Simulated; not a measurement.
Values are calculated unless marked as measured or tabulated.
Bk71+, configuration [Ar] 3d8. Code: a radial shooting solver on a logarithmic mesh with Libxc functionals. Model: scalar-relativistic Kohn-Sham, r2SCAN, spin-unpolarised, spherical densities, finite nucleus; meta-GGA in the generalised Kohn-Sham scheme; Fermi nuclear charge, rms radius 5.82 fm (estimated from 0.836 A^(1/3) + 0.57 fm).

Local quantities along the radius. ELF = 1/(1 + alpha^2) is the electron localisation function; alpha = (tau - tau_W)/tau_unif compares the Pauli kinetic energy density with that of the uniform gas; -r V(r) is the screened charge that the Kohn-Sham potential presents (atomic units). tau is taken from the large components.

r (bohr)	ELF	alpha	-r V(r)
0.0006522	1.000	0.01606	96.73
0.0008291	1.000	0.01778	96.64
0.001046	1.000	0.01997	96.53
0.001329	0.999	0.02305	96.38
0.001676	0.999	0.02720	96.19
0.002114	0.999	0.03314	95.97
0.002688	0.998	0.04236	95.67
0.003389	0.997	0.05634	95.32
0.004309	0.994	0.08036	94.88
0.005434	0.986	0.1212	94.35
0.006853	0.963	0.1971	93.72
0.008711	0.890	0.3512	92.94
0.01099	0.711	0.6374	91.99
0.01397	0.454	1.097	90.77
0.01761	0.334	1.411	89.54
0.02221	0.408	1.205	88.10
0.02824	0.619	0.7850	86.50
0.03561	0.755	0.5703	84.71
0.04527	0.733	0.6035	82.68
0.05709	0.511	0.9788	80.53
0.072	0.312	1.484	78.43
0.09153	0.460	1.083	76.49
0.1154	0.720	0.6233	74.84
0.1467	0.794	0.5094	73.39
0.1851	0.699	0.6559	72.48
0.2334	0.365	1.320	71.46
0.2967	0.045	4.585	71.18
0.3741	0.001	27.74	71.12
0.4756	0.000	377.9	71.03

On this mesh the ELF has minima near r = 0.018, 0.072 bohr, which separate the shells, and maxima near 0.040 (0.77), 0.15 (0.79).

Timing: the run behind this took 0.08 s of wall time on one thread of Intel Xeon Platinum 8375C. The host was shared, so the time is rough.
